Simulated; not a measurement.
# One reagent, a row of partners

Insertion of a multiple bond into an element–hydrogen or element–carbon bond (the π bond opens): CH₆Si ([CH3][SiH3]) meets different reagents, and the same bond of it breaks. Each row is one chosen step, not always the lowest open to these reactants.

Gas-phase electronic energies, without zero-point energy, by CCSD(T) at an estimated basis limit (MP2 extrapolated from triple and quadruple zeta, plus CCSD(T) − MP2 in triple zeta); the program, def2-TZVPP and QZVPP, frozen cores, on PBE0-D4/def2-TZVP structures. Extrapolation: Hartree–Fock as exp(−7.88 √X), correlation as X^−2.97. All energies, in kJ/mol, count from the separated reactants, without counterpoise correction; the start and end structures are the complexes reached by relaxing down from the saddle, and deeper ones may exist. Brackets give SMILES, or, where every atom is bracketed, only which atoms are joined. Steps whose reference was doubtful or whose search ended elsewhere are left out.

| reactants | products | broken | formed | start structure | saddle | end structure | saddle by PBE-D4/TZ |
| --- | --- | --- | --- | --- | --- | --- | --- |
| CH₆Si ([CH3][SiH3]) + C₂H₂ (C#C) | C₃H₈Si (CC=C[SiH3]) | C–Si | C–C, C–Si | -6.0 | 298.8 | -152.6 | 236.2 |
| CH₆Si ([CH3][SiH3]) + C₃H₆O (CC(C)=O) | C₄H₁₂OSi (CC(C)(C)O[SiH3]) | C–Si | C–C, O–Si | -13.6 | ? | -129.5 | 205.4 |
| CH₆Si ([CH3][SiH3]) + C₂H₄ (C=C) | C₃H₁₀Si (CCC[SiH3]) | C–Si | C–C, C–Si | -6.8 | 288.8 | -94.3 | 239.2 |
| CH₆Si ([CH3][SiH3]) + C₂H₃N (CC#N) | C₃H₉NSi (CC(C)=N[SiH3]) | C–Si | C–C, N–Si | -12.2 | 311.5 | -53.3 | 262.6 |
| CH₆Si ([CH3][SiH3]) + CO₂ | C₂H₆O₂Si (CC(=O)O[SiH3]) | C–Si | C–C, O–Si | -6.6 | 259.9 | -37.7 | 227.4 |

Q: Fit a straight line of the saddle against the PBE-D4 saddle to the 4 complete rows, and use it to predict the missing value.

A: Means: x̄ = 241.3, ȳ = 289.8. Σ(x − x̄)(y − ȳ) = 834 and Σ(x − x̄)² = 677.3, so the slope is 1.231 (correlation 0.84, a loose relation). For x = 205.4: y = 289.8 + 1.231 × (205.4 − (241.3)) = 245.6 kJ/mol. The calculation gives 226.2 kJ/mol, so the line misses by 19.4 kJ/mol (this x lies outside the fitted range).

Above its own start structure that saddle lies 239.8 kJ/mol.

Q: How do the PBE-D4 saddles lie against the coupled-cluster estimate?

A: All lower, by 20.7 to 62.6 kJ/mol.

T1 diagnostic: at most 0.022.

For scale, one of the runs: CCSD(T)/def2-TZVPP, 365 basis functions, launched by `dft run in.yaml --threads 4 --pin off --events-out ev --progress --plain --max-ram 46080MiB --backend cuda --devices 0, --max-vram 37GiB`. Time: 8.5 s of wall clock on 4 CPU threads of an AMD EPYC 7R13 and a share of one NVIDIA H100; the host was shared. Peak host memory: 0.85 GiB.
